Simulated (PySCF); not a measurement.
## Nuclear quadrupole coupling in `C[C@@H](F)C[SiH]1O[SiH2]O[SiH2]O1`

Compound: C₃H₁₁FO₃Si₃.
Geometry (PBE0-D3(BJ)/def2-SVP, Å), atoms numbered from 1 in this order:
```
atom  x, y, z in Å
C1    -3.4904    0.6822   -0.6072
C2    -2.1393    0.5407    0.0515
F3    -2.3319    0.0785    1.3507
C4    -1.1938   -0.4162   -0.6510
Si5    0.3262   -0.8162    0.3581
O6     1.4477   -1.5514   -0.6383
Si7    3.0641   -1.2767   -0.8992
O8     3.4684    0.1211   -0.0929
Si9    2.5774    1.1854    0.8238
O10    1.0215    0.6077    0.8837
H11   -4.1300    1.3693   -0.0347
H12   -3.3823    1.0760   -1.6286
H13   -3.9911   -0.2965   -0.6627
H14   -1.6544    1.5288    0.1420
H15   -1.7147   -1.3598   -0.8915
H16   -0.8575    0.0147   -1.6089
H17    0.0677   -1.7074    1.5147
H18    3.8664   -2.4048   -0.3576
H19    3.3024   -1.1004   -2.3555
H20    3.1489    1.2519    2.1939
H21    2.5762    2.5231    0.1761
```

Field gradients from the PBE0/pcSseg-1 density (PySCF, non-relativistic), principal values in atomic units, ordered |Vxx| ≤ |Vyy| ≤ |Vzz|:

```tsv
atom	Vxx	Vyy	Vzz
O6	-0.3144	-0.7028	1.0172
O8	-0.3192	-0.7140	1.0332
O10	-0.3275	-0.6867	1.0142
```

Task: Find the asymmetry η = (Vxx − Vyy)/Vzz and the couplings χ = eQV/h (234.96 MHz × Q in barn × V in au), with Q(17O) = −0.0256 b.

Result: 
```json
{"atom": "O6", "environment": "siloxane oxygen", "nucleus": "17O", "η": "0.38", "χzz (MHz)": "-6.12", "χxx (MHz)": "1.89", "χyy (MHz)": "4.23"}
{"atom": "O8", "environment": "siloxane oxygen", "nucleus": "17O", "η": "0.38", "χzz (MHz)": "-6.21", "χxx (MHz)": "1.92", "χyy (MHz)": "4.29"}
{"atom": "O10", "environment": "siloxane oxygen", "nucleus": "17O", "η": "0.35", "χzz (MHz)": "-6.10", "χxx (MHz)": "1.97", "χyy (MHz)": "4.13"}
```

The tensor is traceless: Vxx + Vyy + Vzz = 0.

Task: What is Vzz at O8 in SI units (1 au = 9.71736 × 10²¹ V/m²)?

Result: 1.0332 au = 10.040 × 10²¹ V/m².

Task: And the gradient at the other heavy atoms, for which no coupling is worked out here?

Result: 
```
atom                  environment  Vzz (au)     η
  C1                methyl carbon     0.047  0.51
  C2               sp3 C–F carbon     0.543  0.17
  F3               alkyl fluorine     2.969  0.03
  C4  sp3 carbon bound to silicon    -0.106  0.31
 Si5         oxygen-bound silicon     0.649  0.94
 Si7         oxygen-bound silicon     0.613  0.78
 Si9         oxygen-bound silicon     0.615  0.78
```

Task: What couplings would deuterons (Q(2H) = 0.00286 b) have in place of the hydrogens, at this geometry?

Result: 
```csv
atom,bonded to,bond length (Å),Vzz (au),η,χzz (kHz)
H11,C1,1.100,0.2920,0.03,196
H12,C1,1.100,0.2915,0.03,196
H13,C1,1.101,0.2898,0.03,195
H14,C2,1.104,0.2680,0.06,180
H15,C4,1.104,0.2865,0.03,193
H16,C4,1.103,0.2900,0.04,195
H17,Si5,1.483,0.1421,0.02,95
H18,Si7,1.486,0.1386,0.00,93
H19,Si7,1.486,0.1389,0.00,93
H20,Si9,1.486,0.1388,0.00,93
H21,Si9,1.486,0.1389,0.00,93
```

One conformer (not necessarily the lowest) at the PBE0-D3(BJ)/def2-SVP geometry, without solvent, vibrations or thermal averaging. With so small a basis the couplings can be 20 % off.

The run behind these numbers computed NMR shieldings as well. The run took 48 s of wall time on one thread of an Arm Neoverse V2, shared host.
